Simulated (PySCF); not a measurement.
PySCF input (TPSSh/def2-TZVPD):

```python
from pyscf import gto, scf, dft

mol = gto.M(
    atom='''
    C    -0.70739095    1.40696469   -0.75268804
    Si    1.05556192    1.43158572   -0.49864700
    C     1.76747712   -0.32945434   -0.28639303
    Si    0.71023101   -1.37926594    0.83735708
    C    -1.03533119   -1.48594922    0.18595908
    Si   -1.83150066    0.24032585   -0.01209568
    H    -1.15015388    2.30109546   -1.19075523
    H     1.81776143    2.08496070   -1.62650309
    H     1.65525996    2.15203299    0.69882349
    H     1.79696846   -0.80931939   -1.27019447
    H     2.79380735   -0.27697961    0.09038840
    H     1.30415977   -2.75111507    1.00276753
    H     0.70627258   -0.80652486    2.21615351
    H    -1.65164609   -2.11126279    0.83957246
    H    -1.00131418   -1.96394689   -0.79860506
    H    -2.39170326    0.48217487    1.38085073
    H    -3.10803381    0.05247888   -0.79636791
    ''',
    basis='def2-tzvpd',
    charge=-1,
    spin=0,
    verbose=4,
)

mf = dft.RKS(mol, xc='tpssh').density_fit(auxbasis='def2-universal-jkfit')
mf.grids.level = 3
mf.conv_tol = 1e-9
mf.max_cycle = 100
mf.max_memory = 1500
mf.kernel()
if not mf.converged:
    mf = mf.newton()
    mf.kernel(mf.make_rdm1())
mf.analyze()
```

Output from the end of the SCF, cut after MO #107 (the remaining virtual orbitals, populations, charges and dipole moment follow):

```
Extra cycle  E= -989.610667425359  delta_E= 3.87e-12  |g|= 9.6e-06  |ddm|= 3.51e-05
converged SCF energy = -989.610667425359
**** SCF Summaries ****
Total Energy =                        -989.610667425358884
Nuclear Repulsion Energy =             437.655139891343083
One-electron Energy =                -2248.812491130385752
Two-electron Energy =                  821.546683813683785
Two-electron Coulomb Energy =          905.139179985320084
DFT Exchange-Correlation Energy =      -83.592496171636270
HOMO-LUMO gap [eV] =                     3.114175195058583
**** MO energy ****
MO #1   energy= -65.8268849569478  occ= 2
MO #2   energy= -65.7957636377461  occ= 2
MO #3   energy= -65.7957630273283  occ= 2
MO #4   energy= -9.9419061220488   occ= 2
MO #5   energy= -9.94190446551916  occ= 2
MO #6   energy= -9.8756916459508   occ= 2
MO #7   energy= -5.05840061086498  occ= 2
MO #8   energy= -5.02540767416008  occ= 2
MO #9   energy= -5.02540532209423  occ= 2
MO #10  energy= -3.40587976811625  occ= 2
MO #11  energy= -3.40525642978644  occ= 2
MO #12  energy= -3.40460263406029  occ= 2
MO #13  energy= -3.37362590996169  occ= 2
MO #14  energy= -3.37362466656396  occ= 2
MO #15  energy= -3.37291145734571  occ= 2
MO #16  energy= -3.3729087617671   occ= 2
MO #17  energy= -3.37060075279413  occ= 2
MO #18  energy= -3.37059208303869  occ= 2
MO #19  energy= -0.544713540886011 occ= 2
MO #20  energy= -0.513556163545065 occ= 2
MO #21  energy= -0.448809501761868 occ= 2
MO #22  energy= -0.3393924382058   occ= 2
MO #23  energy= -0.318070887258745 occ= 2
MO #24  energy= -0.288818625192346 occ= 2
MO #25  energy= -0.266126539798901 occ= 2
MO #26  energy= -0.246306503685927 occ= 2
MO #27  energy= -0.222122359279297 occ= 2
MO #28  energy= -0.178232922884879 occ= 2
MO #29  energy= -0.177949981341296 occ= 2
MO #30  energy= -0.164281623292507 occ= 2
MO #31  energy= -0.148480013564138 occ= 2
MO #32  energy= -0.142217808634049 occ= 2
MO #33  energy= -0.135916976278178 occ= 2
MO #34  energy= -0.116340158310443 occ= 2
MO #35  energy= -0.109209283271266 occ= 2
MO #36  energy= 0.000295121470198723 occ= 2
MO #37  energy= 0.114738949975285  occ= 0
MO #38  energy= 0.126732176364726  occ= 0
MO #39  energy= 0.133413083032302  occ= 0
MO #40  energy= 0.135799363161912  occ= 0
MO #41  energy= 0.143417102975264  occ= 0
MO #42  energy= 0.148084286726335  occ= 0
MO #43  energy= 0.173631477877577  occ= 0
MO #44  energy= 0.175424520401412  occ= 0
MO #45  energy= 0.17655386041922   occ= 0
MO #46  energy= 0.182395945023177  occ= 0
MO #47  energy= 0.185757255519122  occ= 0
MO #48  energy= 0.188862403923303  occ= 0
MO #49  energy= 0.19340120601252   occ= 0
MO #50  energy= 0.197727940354843  occ= 0
MO #51  energy= 0.217980304479131  occ= 0
MO #52  energy= 0.220539875285652  occ= 0
MO #53  energy= 0.225139747188424  occ= 0
MO #54  energy= 0.23073735424532   occ= 0
MO #55  energy= 0.230896558831108  occ= 0
MO #56  energy= 0.237671909263436  occ= 0
MO #57  energy= 0.24272295773116   occ= 0
MO #58  energy= 0.254036697928431  occ= 0
MO #59  energy= 0.255123308120877  occ= 0
MO #60  energy= 0.259536623436997  occ= 0
MO #61  energy= 0.264068927947512  occ= 0
MO #62  energy= 0.273988486140764  occ= 0
MO #63  energy= 0.277788399694642  occ= 0
MO #64  energy= 0.283893432000261  occ= 0
MO #65  energy= 0.291338327342263  occ= 0
MO #66  energy= 0.292718729336051  occ= 0
MO #67  energy= 0.299077609905697  occ= 0
MO #68  energy= 0.299664905762074  occ= 0
MO #69  energy= 0.303716750059583  occ= 0
MO #70  energy= 0.311998892752423  occ= 0
MO #71  energy= 0.317349735935241  occ= 0
MO #72  energy= 0.323643302556685  occ= 0
MO #73  energy= 0.326541524326906  occ= 0
MO #74  energy= 0.338081510987744  occ= 0
MO #75  energy= 0.338337050152629  occ= 0
MO #76  energy= 0.346930426393673  occ= 0
MO #77  energy= 0.358744683363285  occ= 0
MO #78  energy= 0.366919340189858  occ= 0
MO #79  energy= 0.368885916573573  occ= 0
MO #80  energy= 0.375979407976909  occ= 0
MO #81  energy= 0.382233049309477  occ= 0
MO #82  energy= 0.38451029191501   occ= 0
MO #83  energy= 0.389322351374446  occ= 0
MO #84  energy= 0.393886146250314  occ= 0
MO #85  energy= 0.396986692850579  occ= 0
MO #86  energy= 0.399916113855351  occ= 0
MO #87  energy= 0.408099171673546  occ= 0
MO #88  energy= 0.416990126471991  occ= 0
MO #89  energy= 0.423305406459807  occ= 0
MO #90  energy= 0.424930437093689  occ= 0
MO #91  energy= 0.427157114362159  occ= 0
MO #92  energy= 0.432562804961847  occ= 0
MO #93  energy= 0.437264236205209  occ= 0
MO #94  energy= 0.437524134387673  occ= 0
MO #95  energy= 0.440741622123281  occ= 0
MO #96  energy= 0.44229716656561   occ= 0
MO #97  energy= 0.453246178000176  occ= 0
MO #98  energy= 0.461539112861176  occ= 0
MO #99  energy= 0.462418981504144  occ= 0
MO #100 energy= 0.466475642248703  occ= 0
MO #101 energy= 0.48534247329313   occ= 0
MO #102 energy= 0.490824270725421  occ= 0
MO #103 energy= 0.490899810122006  occ= 0
MO #104 energy= 0.499988912549455  occ= 0
MO #105 energy= 0.508591719642335  occ= 0
MO #106 energy= 0.50964160527876   occ= 0
MO #107 energy= 0.510860882405691  occ= 0
```
